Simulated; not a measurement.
Reactions of CH8BNSi, SMILES `B[SiH2]CN`.

Computed with an electronic-structure code on PBE0-D4/def2-TZVP structures; ΔE is electronic, products minus reactants. CCSD(T)/CBS is the MP2 limit (def2-TZVPP, def2-QZVPP) plus CCSD(T) − MP2 in def2-TZVPP, frozen cores. This one scheme is used for every species. Double bonds are as drawn, so ΔE can hold a change between cis and trans. Each species was taken in one conformer, which may not be the lowest.

Question: Order these by ΔE at CCSD(T)/CBS, lowest first. (An estimate is asked.)
A. `B[SiH2]CN` + HCl → `B[SiH2]Cl` + CH₃NH₂
B. `B[SiH2]CN` + `OB(S)Cl` → `BSB(O)Cl` + `NC[SiH3]`
C. `B[SiH2]CN` + `NCF` → `B[SiH2]CF` + `NCN`
D. `B[SiH2]CN` + `O/C=C/[SiH3]` → `B[SiH2]/C=C/O` + `NC[SiH3]`
E. `B[SiH2]CN` + H₂ → `NC[SiH3]` + BH₃
F. `B[SiH2]CN` + H–F → `B[SiH2]CF` + NH₃

Answer: A (-109.6 kJ/mol), B (-100.7 kJ/mol), E (-38.4 kJ/mol), D (+9.2 kJ/mol), F (+21.0 kJ/mol), C (+33.4 kJ/mol).

Largest T1 diagnostic: 0.014, for `BSB(O)Cl`.

Wall times of runs on species here: PBE0-D4/def2-TZVP vibrational analysis (15 runs), 0.15 s to 3.7 min each. They ran on 2 threads of various AMD EPYC, Arm Neoverse and Intel Xeon processors (where recorded). Some shared hosts; development build.
